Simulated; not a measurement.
Reaction (formal exchange of groups at the Si–N bond): `CO[SiH](N)S` + `C=C([SiH3])OC` → `CO[SiH]([SiH3])S` + `C=C(N)OC`

Gas-phase electronic energies from the program, PBE0-D4/def2-TZVP geometries. CCSD(T)/CBS adds triple-zeta CCSD(T) − MP2 to the extrapolated MP2 energy (def2 sets, frozen cores). DFT in def2-TZVPP. One conformer a species, not always the lowest.

CCSD(T)/CBS gives +93.8 kJ/mol.

Question: Another level gave +91.7 kJ/mol. Which?
A. MP2/def2-TZVPP
B. ωB97X-V/def2-TZVPP
C. CCSD(T)/def2-TZVPP
D. PBE0/def2-TZVPP

Answer: C. CCSD(T)/def2-TZVPP 91.7, ωB97X-V 81.9, MP2/def2-TZVPP 98.6, PBE0 69.5 kJ/mol.

Largest T1 diagnostic among the species: 0.013.

From PBE to PBE0 (25 % exact exchange), in def2-TZVPP and without D4, ΔE moves by +4.3 kJ/mol.

CCSD(T)/CBS has its own doubt, a few kJ/mol and more with outer-core shells, so smaller differences from it don't rank the levels.

Wall times of runs on species here: PBE0-D4/def2-TZVP vibrational analysis (3 runs), 72 s to 10 min each. They ran on 4 threads of AMD EPYC 9R45 or Arm Neoverse N1 (where recorded). Some shared hosts; development build.
